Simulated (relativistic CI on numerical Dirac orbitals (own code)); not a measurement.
**Inner-shell lines of At67+**

Method of calculation: Dirac-Coulomb-Breit CI, orbitals from a KLI potential per configuration, model QED, unscaled Slater integrals (own radial code, finite nucleus).

Configuration list (outside the closed core 1s2 2s2 3s2 3p6): 2p⁶, 2p⁵3d, 2p⁵4s, 2p⁵4d. Levels of other configurations are missing.

The table holds the strongest lines. The upper levels have an inner-shell vacancy. Auger decay, open to those above the ionisation limit, is not computed, and radiative decays to configurations outside the model are missing too. Absolute energies can be off by a few tenths of a per cent, so close lines can change order. LS names give the leading component, which can be well under half, for lower levels too. Brackets number the levels in order of energy.

```
 E (eV)            Upper        Lower   A (s⁻¹)  gA (s⁻¹)
11796.0   2p⁵3d ³P°1 [4]  2p⁶ ¹S0 [1]  2.15e+14  6.46e+14
11993.3   2p⁵3d ¹P°1 [9]  2p⁶ ¹S0 [1]  4.52e+15  1.36e+16
14432.5  2p⁵3d ³D°1 [11]  2p⁶ ¹S0 [1]  2.86e+15  8.57e+15
14861.2  2p⁵4s ¹P°1 [15]  2p⁶ ¹S0 [1]  8.28e+13  2.48e+14
15359.1  2p⁵4d ³P°1 [18]  2p⁶ ¹S0 [1]  7.32e+13  2.20e+14
15433.5  2p⁵4d ¹P°1 [23]  2p⁶ ¹S0 [1]  1.59e+15  4.77e+15
17474.8  2p⁵4s ³P°1 [25]  2p⁶ ¹S0 [1]  2.74e+13  8.23e+13
17983.1  2p⁵4d ³D°1 [27]  2p⁶ ¹S0 [1]  1.03e+15  3.08e+15
```

Time and hardware: the calculation behind this took 0.25 s on one thread (processor not recorded).
